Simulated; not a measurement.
Program: an electronic-structure code. Geometries: PBE0-D4/def2-TZVP. ΔE: electronic, gas phase. CCSD(T)/CBS adds triple-zeta CCSD(T) − MP2 to the extrapolated MP2 energy (def2 sets, frozen cores). DFT in def2-TZVPP. B3LYP here is the variant with VWN-RPA as its local correlation; programs differ in this. Each species was taken in one conformer, which may not be the lowest.

Reaction (formal exchange of groups at a B–C bond): `CCBO` + `[CH3][Al]([F])[F]` → `[CH3][Al]([F])[BH]O` + `CCF`

`CCBO`:

Cartesian coordinates in Å:
```
C 0.025 -1.297 -0.640
C -0.422 -0.165 0.283
B 0.230 1.225 -0.040
O 0.630 2.103 0.911
H 1.092 -1.506 -0.527
H -0.514 -2.226 -0.436
H -0.145 -1.038 -1.688
H -0.277 -0.448 1.334
H -1.507 -0.021 0.168
H 0.387 1.595 -1.173
H 0.499 1.776 1.806
```

`[CH3][Al]([F])[F]`:

```xyz
7

C    -0.484    0.478    0.599
Al    0.534   -0.548   -0.675
F     2.025   -0.066   -1.170
F    -0.028   -1.947   -1.329
H    -1.447    0.013    0.815
H     0.067    0.583    1.537
H    -0.666    1.488    0.222
```

`[CH3][Al]([F])[BH]O`:

```xyz
10

C     1.927    0.172   -0.257
Al    0.303   -0.479    0.597
F     0.516   -1.377    1.981
B    -1.733   -0.219   -0.045
O    -2.190    1.049   -0.199
H     2.717    0.375    0.471
H     2.320   -0.579   -0.952
H     1.750    1.082   -0.838
H    -2.501   -1.123   -0.279
H    -3.109    1.099   -0.481
```

`CCF`:

Cartesian coordinates in Å:
```
C -0.295 -0.524 0.481
C 0.320 0.447 -0.489
F -0.180 1.721 -0.268
H 0.102 -1.527 0.304
H -1.379 -0.557 0.360
H -0.067 -0.240 1.510
H 0.091 0.181 -1.525
H 1.407 0.498 -0.372
```

**Question.** Is it downhill or uphill in electronic energy at CCSD(T)/CBS, and by how much? (An estimate is asked.)

**Answer.** The calculation gave: Uphill: ΔE = +3.19 eV.

**Question.** What do these levels give: LDA (SPW92), PBE-D4, B97M-V, B3LYP, r2SCANh, CAM-B3LYP, RPA@PBE/def2-TZVPP, HF/def2-SVP, CCSD(T)/def2-SVP, SCS-MP2/def2-TZVPP, HF/def2-QZVPP, MP2/def2-QZVPP? (An estimate is asked.)

**Answer.** The program gave: LDA (SPW92) 3.01, PBE-D4 2.95, B97M-V 3.19, B3LYP 3.05, r2SCANh 3.16, CAM-B3LYP 3.10, RPA@PBE/def2-TZVPP 2.99, HF/def2-SVP 3.02, CCSD(T)/def2-SVP 3.08, SCS-MP2/def2-TZVPP 3.23, HF/def2-QZVPP 3.12, MP2/def2-QZVPP 3.37 eV.

Largest T1 diagnostic among the species: 0.013.

From PBE to PBE0 (25 % exact exchange), in def2-TZVPP and without D4, ΔE moves by +0.08 eV. At CCSD(T), def2-SVP lies −0.11 eV from the extrapolated value and def2-TZVPP −0.04 eV.

Wall-clock times of runs on species here (7 to 11 atoms): PBE-D4/def2-TZVPP single point (4 runs), 1.5 to 6.5 s each; PBE0-D4/def2-TZVPP single point (4 runs), 1.6 to 5.5 s each; B97M-V/def2-TZVPP single point (4 runs), 3.9 to 15 s each; MP2/def2-QZVPP single point (4 runs), 9 to 40 s each; CCSD(T)/def2-TZVPP single point (4 runs), 9.5 s to 2 min each; PBE0-D4/def2-TZVP vibrational analysis (4 runs), 30 s to 4 min each. They ran on 2 to 4 threads of AMD EPYC 7R13 (where recorded). Some hosts were shared, and the program was a development build.
